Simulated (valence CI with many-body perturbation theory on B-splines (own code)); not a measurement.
Results of a calculation; reference values are marked as such.
From CI to CI+MBPT in Pa²⁶⁺

Level of theory: configuration interaction combined with many-body perturbation theory (CI+MBPT): five valence electrons over a frozen Dirac-Fock core [Kr] 4d10 4f14, a basis of 9 s, 9 p, 8 d, 6 f, 3 g, 1 h functions for each j, with the one-electron correlation potential Σ1, the two-electron term Σ2, the three-electron term Σ3, Breit, model QED; selected CI, second order for the rest (own B-spline code, finite nucleus).

The last digits are not significant, and no measured levels were compared; by estimate large intervals hold to a few tenths of a per cent, small ones and those within an open d or f shell to about a per cent. The list stops below the first excitations out of the core.

Each rung adds one term. CI alone is the Dirac-Coulomb CI over the frozen core; QED comes last and gives the full result, which names the levels. Energies are above (5s^2 5p1/2^2 5p3/2) J=3/2 on the same rung, in cm⁻¹.

Levels are named by their leading jj configuration (3d3/2^4 stands for four electrons in 3d with j = 3/2), which in mixed levels can hold well under half, so a name can repeat and another be missing.

```json
{"Level": "(5s^2 5p1/2 5p3/2^2) J=3/2", "CI alone": "474395", "+ Σ1": "479505", "+ Σ2": "483830", "+ Σ3": "484102", "+ Breit": "478681", "Full": "478985"}
{"Level": "(5s^2 5p1/2 5p3/2^2) J=5/2", "CI alone": "501370", "+ Σ1": "506510", "+ Σ2": "510001", "+ Σ3": "510125", "+ Breit": "504618", "Full": "504920"}
{"Level": "(5s^2 5p1/2 5p3/2^2) J=1/2", "CI alone": "535529", "+ Σ1": "540711", "+ Σ2": "543050", "+ Σ3": "543051", "+ Breit": "537661", "Full": "537962"}
{"Level": "(5s^2 5p1/2^2 5d3/2) J=3/2", "CI alone": "807673", "+ Σ1": "810816", "+ Σ2": "812358", "+ Σ3": "812391", "+ Breit": "810898", "Full": "809722"}
{"Level": "(5s^2 5p1/2^2 5d5/2) J=5/2", "CI alone": "919915", "+ Σ1": "924350", "+ Σ2": "925497", "+ Σ3": "925692", "+ Breit": "922793", "Full": "921317"}
{"Level": "(5s 5p1/2^2 5p3/2^2) J=5/2", "CI alone": "1006180", "+ Σ1": "1011670", "+ Σ2": "1014380", "+ Σ3": "1014590", "+ Breit": "1012400", "Full": "1008100"}
{"Level": "(5s^2 5p3/2^3) J=3/2", "CI alone": "1015240", "+ Σ1": "1025530", "+ Σ2": "1032210", "+ Σ3": "1032380", "+ Breit": "1021570", "Full": "1022150"}
{"Level": "(5s 5p1/2^2 5p3/2^2) J=1/2", "CI alone": "1068040", "+ Σ1": "1073910", "+ Σ2": "1075640", "+ Σ3": "1075700", "+ Breit": "1073720", "Full": "1068910"}
{"Level": "(5s 5p1/2^2 5p3/2^2) J=3/2", "CI alone": "1079300", "+ Σ1": "1085230", "+ Σ2": "1083610", "+ Σ3": "1083700", "+ Breit": "1081490", "Full": "1076830"}
```

Q: How does the ionisation energy move along the ladder, and which term matters most?

A: CI alone 768.58, + Σ1 770.75, + Σ2 771.51, + Σ3 771.34, + Breit 770.76, + QED 770.69 eV. The largest step is Σ1, 2.17 eV. NIST lists 790 ± 40 eV (theoretical).

Cost: the run behind this needed 2.2 min (wall time) on one thread of Arm Neoverse V1. The host was shared with other jobs, which can slow a run.
